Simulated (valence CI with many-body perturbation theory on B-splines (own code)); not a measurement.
Level structure of Sg25+

Level of theory: relativistic CI+MBPT: three valence electrons over a frozen Dirac-Fock core [Xe] 4f14 5d10, a basis of 7 s, 7 p, 7 d, 7 f, 4 g, 2 h functions for each j, with the one-electron correlation potential Σ1, the two-electron term Σ2, the three-electron term Σ3, Breit, model QED; selected CI, second order for the rest, scaled by the run's own slope (own B-spline code, finite nucleus).

No measured levels were compared; by estimate terms of the open shell hold to a few per cent of their energy, and close levels can change places; configurations with another count of f electrons can be misplaced by thousands of cm⁻¹. Excitations out of the core, of the other parity, are not computed and may begin above about 138 eV (a cautious bound); beyond it only levels of the ground parity were kept, without lifetimes. The start configuration was taken from a lighter ion of the sequence.

Levels 46 to 90 of 196, with energies above the lowest level, (5f5/2 6s^2) J=5/2. "Leading %" is the weight of the configuration and term that name the level; weights of strongly mixed levels are sums over their largest components and can fall short. In the jj column 3d3/2^4 stands for four electrons in 3d with j = 3/2. Lifetimes count E1, E2, E3, M1 and M2 decay at the calculated energies, and are blank where another channel may lead or the interval is too uncertain; long ones can be off by a factor of two.

| No. | Configuration | Term | J | E (eV) | Leading % | Lifetime | g | Second component | Leading jj |
| --- | --- | --- | --- | --- | --- | --- | --- | --- | --- |
| 46 | 5f3 | 2H° | 11/2 | 17.298 | 71 | 36.9 μs | 1.078 | 11 % 5f3 2I° | 5f5/2 5f7/2^2 (88 %) |
| 47 | 5f3 | 4S° | 3/2 | 17.522 | 34 | 7.08 μs | 1.254 | 32 % 5f3 2D° | 5f5/2 5f7/2^2 (94 %) |
| 48 | 5f3 | 2D° | 5/2 | 18.429 | 71 | 8.00 μs | 1.182 | 18 % 5f3 4F° | 5f5/2 5f7/2^2 (96 %) |
| 49 | 5f3 | 4D° | 7/2 | 18.701 | 75 | 5.78 μs | 1.331 | 14 % 5f3 2F° | 5f5/2^2 5f7/2 (50 %) |
| 50 | 5f3 | 2H° | 9/2 | 18.736 | 49 | 4.69 μs | 1.060 | 28 % 5f3 4G° | 5f5/2 5f7/2^2 (84 %) |
| 51 | 5f3 | 2P° | 1/2 | 19.131 | 59 | 2.36 μs | 0.394 | 40 % 5f3 4D° | 5f5/2 5f7/2^2 (98 %) |
| 52 | 5f3 | 4G° | 11/2 | 19.162 | 43 | 4.34 μs | 1.111 | 33 % 5f3 2I° | 5f5/2 5f7/2^2 (93 %) |
| 53 | 5f3 | 2I° | 13/2 | 19.645 | 88 | 6.34 μs | 1.058 | 12 % 5f3 2K° | 5f5/2 5f7/2^2 (98 %) |
| 54 | 5f3 | 2D° | 3/2 | 19.982 | 47 | 994 ns | 1.008 | 36 % 5f3 4D° | 5f5/2 5f7/2^2 (95 %) |
| 55 | 5f3 | 2L° | 17/2 | 20.077 | 100 | 1.19 ms | 1.057 |  | 5f5/2 5f7/2^2 (100 %) |
| 56 | 5f3 | 2F° | 5/2 | 20.703 | 50 | 2.10 μs | 1.001 | 31 % 5f3 4D° | 5f5/2 5f7/2^2 (96 %) |
| 57 | 5f2 6s | 2S | 1/2 | 21.563 | 79 | 15.3 μs | 1.945 | 11 % 5f2 6s 4P | 5f7/2^2 6s (94 %) |
| 58 | 5f3 | 2G° | 9/2 | 22.029 | 71 | 2.81 μs | 1.121 | 12 % 5f3 4F° | 5f5/2 5f7/2^2 (47 %) |
| 59 | 5f3 | 2K° | 15/2 | 22.115 | 56 | 34.6 μs | 1.074 | 25 % 5f3 4I° | 5f7/2^3 (85 %) |
| 60 | 5f3 | 2G° | 7/2 | 22.355 | 46 | 1.28 μs | 1.045 | 41 % 5f3 2F° | 5f5/2 5f7/2^2 (53 %) |
| 61 | 5f3 | 2F° | 7/2 | 23.218 | 58 | 404 ns | 1.079 | 31 % 5f3 2G° | 5f5/2 5f7/2^2 (85 %) |
| 62 | 5f3 | 2G° | 9/2 | 23.707 | 62 | 1.84 μs | 1.080 | 26 % 5f3 2H° | 5f7/2^3 (51 %) |
| 63 | 5f3 | 2D° | 3/2 | 24.235 | 47 | 3.44 μs | 1.088 | 36 % 5f3 2P° | 5f7/2^3 (96 %) |
| 64 | 5f3 | 2H° | 11/2 | 24.266 | 54 | 1.98 μs | 1.109 | 28 % 5f3 4G° | 5f7/2^3 (91 %) |
| 65 | 5f3 | 2D° | 5/2 | 25.222 | 56 | 948 ns | 1.110 | 26 % 5f3 2F° | 5f7/2^3 (63 %) |
| 66 | 5f3 | 2F° | 5/2 | 29.592 | 91 | 520 ns | 0.889 | 6 % 5f3 2D° | 5f5/2 5f7/2^2 (64 %) |
| 67 | 5f3 | 2F° | 7/2 | 30.192 | 71 | 552 ns | 1.113 | 18 % 5f3 2G° | 5f7/2^3 (80 %) |
| 68 | 5f 6s 6p | 4G | 5/2 | 37.504 | 64 | 1.96 ns | 0.724 | 15 % 5f 6s 6p 2F | 5f5/2 6s 6p1/2 (100 %) |
| 69 | 6s2 6p | 2P° | 1/2 | 38.233 | 98 | 26.7 ns | 0.664 |  | 6s^2 6p1/2 (98 %) |
| 70 | 5f 6s 6p | 4G | 7/2 | 40.172 | 42 | 177 ps | 1.009 | 29 % 5f 6s 6p 2G | 5f5/2 6s 6p1/2 (96 %) |
| 71 | 5f 6s 6p | 4F | 3/2 | 40.893 | 51 | 178 ps | 0.638 | 36 % 5f 6s 6p 2D | 5f5/2 6s 6p1/2 (99 %) |
| 72 | 5f 6s 6p | 2D | 5/2 | 41.085 | 27 | 160 ps | 1.054 | 21 % 5f 6s 6p 4D | 5f5/2 6s 6p1/2 (97 %) |
| 73 | 5f2 6p | 4I° | 9/2 | 41.907 | 56 | 80.3 ps | 0.822 | 33 % 5f2 6p 2H° | 5f5/2^2 6p1/2 (99 %) |
| 74 | 5f 6s 6p | 4D | 7/2 | 43.758 | 39 | 1.74 ns | 1.234 | 27 % 5f 6s 6p 4F | 5f7/2 6s 6p1/2 (98 %) |
| 75 | 5f2 6p | 2G° | 7/2 | 44.007 | 41 | 71.2 ps | 0.849 | 36 % 5f2 6p 4H° | 5f5/2^2 6p1/2 (98 %) |
| 76 | 5f2 6p | 4G° | 5/2 | 44.062 | 52 | 77.5 ps | 0.748 | 36 % 5f2 6p 2F° | 5f5/2^2 6p1/2 (96 %) |
| 77 | 5f2 6p | 2D° | 3/2 | 45.262 | 44 | 73.6 ps | 0.781 | 34 % 5f2 6p 4F° | 5f5/2^2 6p1/2 (94 %) |
| 78 | 5f 6s 6p | 2G | 9/2 | 46.405 | 37 | 174 ps | 1.193 | 34 % 5f 6s 6p 4G | 5f7/2 6s 6p1/2 (99 %) |
| 79 | 5f 6s 6p | 2D | 5/2 | 46.973 | 40 | 162 ps | 1.053 | 34 % 5f 6s 6p 2F | 5f7/2 6s 6p1/2 (97 %) |
| 80 | 5f 6s 6p | 2G | 7/2 | 47.157 | 47 | 145 ps | 1.053 | 26 % 5f 6s 6p 2F | 5f7/2 6s 6p1/2 (98 %) |
| 81 | 5f2 6p | 4I° | 11/2 | 48.222 | 52 | 76.4 ps | 0.999 | 18 % 5f2 6p 2I° | 5f5/2 5f7/2 6p1/2 (100 %) |
| 82 | 5f2 6p | 4H° | 9/2 | 48.287 | 28 | 75.4 ps | 1.036 | 21 % 5f2 6p 4G° | 5f5/2 5f7/2 6p1/2 (100 %) |
| 83 | 5f2 6p | 4G° | 7/2 | 48.735 | 36 | 76.4 ps | 1.037 | 18 % 5f2 6p 4F° | 5f5/2 5f7/2 6p1/2 (99 %) |
| 84 | 5f2 6p | 4F° | 5/2 | 49.210 | 36 | 75.4 ps | 1.116 | 24 % 5f2 6p 4D° | 5f5/2 5f7/2 6p1/2 (99 %) |
| 85 | 5f2 6p | 4D° | 1/2 | 49.304 | 44 | 75.1 ps | 0.694 | 35 % 5f2 6p 2P° | 5f5/2^2 6p1/2 (92 %) |
| 86 | 5f2 6p | 2H° | 9/2 | 49.910 | 31 | 72.2 ps | 1.047 | 13 % 5f2 6p 4G° | 5f5/2 5f7/2 6p1/2 (99 %) |
| 87 | 5f2 6p | 2F° | 7/2 | 50.443 | 36 | 70.9 ps | 1.099 | 20 % 5f2 6p 4G° | 5f5/2 5f7/2 6p1/2 (99 %) |
| 88 | 5f2 6p | 2D° | 3/2 | 51.324 | 28 | 76.0 ps | 1.208 | 24 % 5f2 6p 4D° | 5f5/2 5f7/2 6p1/2 (94 %) |
| 89 | 5f2 6p | 2K° | 13/2 | 51.328 | 37 | 76.6 ps | 1.046 | 36 % 5f2 6p 2I° | 5f5/2 5f7/2 6p1/2 (88 %) |
| 90 | 5f2 6p | 2H° | 11/2 | 51.922 | 38 | 71.2 ps | 1.130 | 36 % 5f2 6p 4G° | 5f5/2 5f7/2 6p1/2 (76 %) |

Where two levels of one J and parity lie close, their mixing, g and order are uncertain.

Run time: the calculation behind this took 5.2 min of wall time on one thread of Intel Xeon at 2.3 GHz. The host was shared with other jobs, which can slow a run.
